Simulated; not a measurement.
Calculation: frozen-core CCSD(T)/cc-pVTZ // B3LYP-D3(BJ)/def2-TZVP.

Input:
```yaml
crystal:
  periodic: [false, false, false]
  atoms:
    - { symbol: C, position_ang: [-0.940782, 0.180069, 0.219515] }
    - { symbol: S, position_ang: [0.104677, -0.929462, -0.787785] }
    - { symbol: C, position_ang: [1.62895, -0.373229, -0.326114] }
    - { symbol: N, position_ang: [2.687135, -0.013914, -0.029437] }
    - { symbol: H, position_ang: [-0.77129, 1.215475, -0.062644] }
    - { symbol: H, position_ang: [-0.742953, 0.026245, 1.276685] }
    - { symbol: H, position_ang: [-1.965738, -0.105184, -0.012083] }
basis:
  gaussian: { orbitals: cc-pVTZ }
correlation:
  method: ccsd_t
```

Output:

```
Functional definition: HF
958 factors; integrals over basis functions are off by at most 1.1e-3 eV
mean field evaluation 1: about -14404.6091 eV, gradient 3.7e1 eV
mean field evaluation 2: about -14404.8934 eV, gradient 3.7e1 eV
mean field evaluation 4: about -14408.4846 eV, gradient 4.5e0 eV
mean field evaluation 8: about -14408.5833 eV, gradient 4.5e-1 eV
mean field evaluation 16: about -14408.5849 eV, gradient 2.2e-6 eV
mean field -14408.58487016 eV, -529.5057274888 hartree, gradient 2.2e-6 eV, S^2 0.000000; 0 other end points of the search recorded, 0 dependent functions left out
8 core orbitals not correlated
reference -14408.58487016 eV, -529.5057274888 hartree; 11, 11 occupied and 147, 147 virtual orbitals, 958 factors
second order -18.70684891 eV of doubles, -0.00000000 eV of singles
cycle   1  -18.66666073 eV  change    4.0e-2 eV  update   1.1e-1
cycle   2  -19.24162928 eV  change   -5.7e-1 eV  update   3.4e-2
cycle   3  -19.36245817 eV  change   -1.2e-1 eV  update   1.5e-2
cycle   4  -19.35881399 eV  change    3.6e-3 eV  update   4.1e-3
cycle   5  -19.36152797 eV  change   -2.7e-3 eV  update   1.9e-3
cycle   6  -19.36191564 eV  change   -3.9e-4 eV  update   4.4e-4
cycle   7  -19.36186231 eV  change    5.3e-5 eV  update   1.7e-4
cycle   8  -19.36188695 eV  change   -2.5e-5 eV  update   5.5e-5
cycle   9  -19.36187558 eV  change    1.1e-5 eV  update   2.3e-5
cycle  10  -19.36185791 eV  change    1.8e-5 eV  update   7.4e-6
perturbative correction -0.97975919 eV, -0.0360054862 hartree
Total energy: -14428.92648727 eV, -530.2532681294 hartree
```

Cost: about 50 core-seconds (a rough figure).
